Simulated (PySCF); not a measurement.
Order these species by their calculated properties.

All species are isolated and taken at one optimised geometry, non-relativistic unless stated; the electronic structure was computed with PySCF and density fitting.

Dipoles, sizes and rotational constants follow the conformer. The torsions of the flexible species, by atom-mapped SMILES:
- `[CH3:1][CH2:2][O:3][C:4](=[O:5])[CH2:6][O:7][SiH2:8]`: C1–C2–O3–C4 180°, C2–O3–C4–O5 -1°, O3–C4–C6–O7 -14°, C4–C6–O7–Si8 165°
- `[O:1]=[C:2][CH2:3]/[C:4]([F:5])=[CH:6]\[O:7][SiH3:8]`: O1–C2–C3–C4 -13°, C2–C3–C4–F5 -94°, C4–C6–O7–Si8 178°
- `[CH2:1]=[C:2][CH2:3][F:4]`: C1–C2–C3–F4 -1°
- `[CH2:1]=[C:2]([F:3])[C:4](=[O:5])[CH2:6][SiH:7][OH:8]`: C1–C2–C4–O5 -9°, C2–C4–C6–Si7 81°, C4–C6–Si7–O8 -89°, H–O8–Si7–C6 33°
- `[CH3:1][C:2](=[S:3])[O:4][SiH3:5]`: C1–C2–O4–Si5 -179°
- `[CH3:1][SiH2:2][C@H:3]([F:4])[CH2:5][SiH3:6]`: C1–Si2–C3–F4 61°, Si2–C3–C5–Si6 177°
- `[NH2:1][Si@@H:2]1[CH:3]=[C:4]([Cl:5])[Si:6]1[Cl:7]`: H–N1–Si2–C3 -176°, H–N1–Si2–C3 42°
- `[CH3:1][C:2]([O-:3])[S:4][SiH3:5]`: C1–C2–S4–Si5 -82°

The conformers of `Cl[C]1CCCCC1` [doublet state] aren't listed.

Question: Rank by smallest rotational constant, lowest first (GFN2-xTB).
A. `C[SiH2][C@H](F)C[SiH3]`
B. `CCOC(=O)CO[SiH2]` [radical]
C. `[C](=O)C/C(=C\O[SiH3])F` [radical]
D. `C=C=CC#CC#N`
E. `C=C(F)C(=O)C[SiH]O` [radical]
F. `C=[C]CF` [radical]
G. `S=C(C)O[SiH3]`

Answer: B (0.668 GHz), C (0.788 GHz), D (0.918 GHz), A (0.976 GHz), E (1.031 GHz), G (1.621 GHz), F (4.362 GHz).

Question: Rank by isotropic g value, lowest first (unrestricted B3LYP/pcH-1, mean-field spin–orbit at GFN2-xTB geometries).
A. `Cl[C]1CCCCC1` [radical]
B. `O=[C]C/C(F)=C\O[SiH3]` [radical]
C. `C[C]([O-])S[SiH3]` [radical]
D. `C1=C(Cl)[Si]([Si@@H]1N)Cl` [radical]
E. `FC[C]=C` [radical]

Answer: B (2.00048), E (2.00212), C (2.00393), A (2.00523), D (2.00564).

Time and hardware: 10 timed runs behind this (inputs of 8 to 17 atoms) took 9.5 s to 1.8 min of wall time each (median 70 s), on one thread of various Arm Neoverse and Intel Xeon processors. The hosts were shared, so the times are rough.
